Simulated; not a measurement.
All numbers were calculated with an electronic-structure code.

C3H7BTe (`CCB1C[Te]1`) at its PBE0-D4/def2-TZVP geometry, where that method's forces vanish. The species carries charge 0 and has multiplicity 1. Te: def2 effective core potential.

| atom | x (Å) | y (Å) | z (Å) |
| --- | --- | --- | --- |
| C1 | -1.1792 | 0.1320 | 1.1754 |
| C2 | 0.2752 | 0.4963 | 0.8839 |
| B3 | 0.8369 | -0.0572 | -0.4463 |
| C4 | 0.4756 | -0.5568 | -1.8362 |
| Te5 | 2.6628 | -0.4948 | -1.4315 |
| H6 | -1.2994 | -0.9471 | 1.2947 |
| H7 | -1.8367 | 0.4458 | 0.3618 |
| H8 | -1.5320 | 0.6066 | 2.0940 |
| H9 | 0.9294 | 0.2214 | 1.7165 |
| H10 | 0.3789 | 1.5894 | 0.8020 |
| H11 | 0.1087 | -1.5675 | -1.9915 |
| H12 | 0.1800 | 0.1319 | -2.6228 |

(1) For each bond, give half the difference of the two atoms' forces along it (eV/Å; positive pushes the atoms apart) under PBE-D4, r2SCAN-D4, B3LYP-D4, ωB97M-V in def2-TZVPP. (Best estimate.)

Results:

(1) The calculation gave: 
```tsv
bond	length (Å)	PBE-D4	r2SCAN-D4	B3LYP-D4	ωB97M-V
C1–C2	1.527	0.04	0.16	0.23	0.19
C1–H6	1.092	0.11	-0.04	-0.06	-0.07
C1–H7	1.092	0.10	-0.04	-0.06	-0.07
C1–H8	1.092	0.10	-0.04	-0.07	-0.09
C2–B3	1.546	-0.12	-0.05	-0.03	0.04
C2–H9	1.094	0.13	-0.03	-0.07	-0.11
C2–H10	1.101	0.14	-0.02	-0.08	-0.09
B3–C4	1.521	0.07	0.02	0.01	-0.03
B3–Te5	2.120	0.21	0.13	0.25	0.00
C4–Te5	2.225	0.27	0.22	0.38	-0.03
C4–H11	1.086	0.09	-0.04	-0.09	-0.06
C4–H12	1.086	0.09	-0.04	-0.10	-0.06
```

B3LYP here is the variant with VWN-RPA as its local correlation; programs differ in this.

Wall-clock times of runs on this molecule (12 atoms): PBE-D4/def2-TZVPP single point, 3 s; PBE0-D4/def2-TZVPP single point, 3.5 s; r2SCAN-D4/def2-TZVPP single point, 6 s; B97M-V/def2-TZVPP single point, 12 s; PBE0-D4/def2-TZVP relaxation, 2.4 min; PBE0-D4/def2-TZVP vibrational analysis, 3.6 min. They ran on 4 threads of Arm Neoverse V2. The hosts were shared, so the times are rough. The program was a development build.
